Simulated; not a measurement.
`CCN(C)BCl` + CH₃SH → `SCBCl` + `CCNC`  (formal exchange of groups at a B–N bond)

Isolated molecules relaxed with PBE0-D4/def2-TZVP; ΔE leaves out vibrations. CBS: MP2 limit from def2 TZ/QZ plus the TZ coupled-cluster correction, frozen cores. This one scheme is used for every species. Functionals use def2-TZVPP. B3LYP here is the variant with VWN-RPA as its local correlation; programs differ in this. One conformer a species, not always the lowest.

```tsv
level	ΔE (kcal/mol)
B3LYP-D4	35.5
PBE	33.7
B3LYP	33.9
CCSD/def2-TZVPP	34.7
```

What does CCSD(T)/CBS give? (An estimate is asked.)

Computed: +35.1 kcal/mol. The listed levels differ from it by 0.4, -1.4, -1.2, -0.4 kcal/mol.

Largest T1 diagnostic among the species: 0.011.

In def2-TZVPP, CCSD(T) changes the Hartree–Fock value by +3.6 kcal/mol (the triples alone add +0.7 kcal/mol) and MP2 changes it by +4.5 kcal/mol. The D4 term adds +1.6 kcal/mol with B3LYP and +0.9 kcal/mol with PBE0; it sums over pairs of atoms, weighted by their polarisabilities, and B3LYP, whose exchange is more repulsive, gets the larger term.

CCSD(T)/CBS has its own doubt, a few kJ/mol and more with outer-core shells, so smaller differences from it don't rank the levels.

Wall times of runs on species here: PBE0-D4/def2-TZVP vibrational analysis (3 runs), 7.5 s to 2.8 min each. They ran on 2 to 4 threads of Intel Xeon 6975P-C or Intel Xeon Platinum 8259CL (where recorded). Some shared hosts; development build.
